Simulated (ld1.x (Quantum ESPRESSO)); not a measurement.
Logarithmic derivatives: europium (Eu), PAW

```
Element                 : europium
Generator               : ld1.x (Quantum ESPRESSO) 7.5
Type                    : PAW
Functional              : LDA (PZ)
Relativity              : scalar-relativistic
Frozen core             : [Kr] 4d10
Valence charge          : 17
Reference configuration : 4f7 5s2 5p6 5d0 6s2 6p0
Partial waves           : 5s (bound): rcut 2.30, rcutus 2.90 bohr; 6s (bound): rcut 2.30, rcutus 2.90 bohr; 5p (bound): rcut 2.25, rcutus 2.70 bohr; 6p (bound, empty): rcut 2.25, rcutus 2.70 bohr; 5d (bound, empty): rcut 1.90, rcutus 2.45 bohr; 5d channel at 2.75 Ry: rcut 1.90, rcutus 2.45 bohr; 4f (bound): rcut 1.30, rcutus 1.75 bohr; 4f channel at 1 Ry: rcut 1.30, rcutus 1.75 bohr
Local potential         : all-electron potential smoothed inside 2.15 bohr (lloc = -2)
Core correction         : a·sin(br)/r model core, default radius (ld1.x builds one for every PAW set, though the input has nlcc=.false.)
Augmentation charge     : GAUSS, radius 1.05 bohr
```

The phase is arctan(r·u′/u) with u = r·R(r), unwrapped; energies in Ry, scanned from -5 to 5 Ry. A pole is an energy at which the radial function vanishes at the test radius. The pseudo phase is shifted by a multiple of π to meet the all-electron one at the reference energy, and phase errors are pseudo minus all-electron; the curves can meet again beyond the range given. Levels narrower than the energy grid can be missing from the lists of poles.

Problem. For each channel, where are the poles, and over which energies does the pseudopotential scatter like the atom?

Solution.

| channel | radius (bohr) | reference energy (Ry) | poles, all-electron | poles, pseudo | unbroken range about the reference energy with phases within 0.05 rad | phase error 1 Ry above the reference energy (rad) |
| --- | --- | --- | --- | --- | --- | --- |
| s | 3.16 | -0.28 | -3.26, 1.93 | -3.26, 1.93 | below 3.7 | +0.001 |
| p | 3.16 | -0.09 | -1.65, 3.09 | -1.65, 2.68 | below 2.9 | -0.036 |
| d | 3.16 | -0.13 | 0.53 | 0.53 | the whole range | -0.001 |
| f | 3.16 | -0.21 | -0.18, 3.03 | -0.18, 3.04 | below 4.7 | -0.000 |

Phases in the d channel:

| E (Ry) | all-electron | pseudo |
| --- | --- | --- |
| -5.00 | 1.427 | 1.427 |
| -4.48 | 1.418 | 1.418 |
| -3.96 | 1.408 | 1.408 |
| -3.44 | 1.395 | 1.395 |
| -2.92 | 1.379 | 1.379 |
| -2.40 | 1.357 | 1.356 |
| -1.88 | 1.324 | 1.323 |
| -1.36 | 1.267 | 1.267 |
| -0.84 | 1.138 | 1.138 |
| -0.32 | 0.436 | 0.435 |
| 0.20 | -1.368 | -1.369 |
| 0.72 | -1.634 | -1.635 |
| 1.24 | -1.770 | -1.771 |
| 1.76 | -1.954 | -1.955 |
| 2.28 | -2.532 | -2.535 |
| 2.80 | -3.998 | -3.998 |
| 3.32 | -4.435 | -4.436 |
| 3.84 | -4.573 | -4.576 |
| 4.36 | -4.644 | -4.649 |
| 4.88 | -4.691 | -4.699 |

Timing: the run behind this took 3.3 s (wall time) on one thread (processor not recorded).
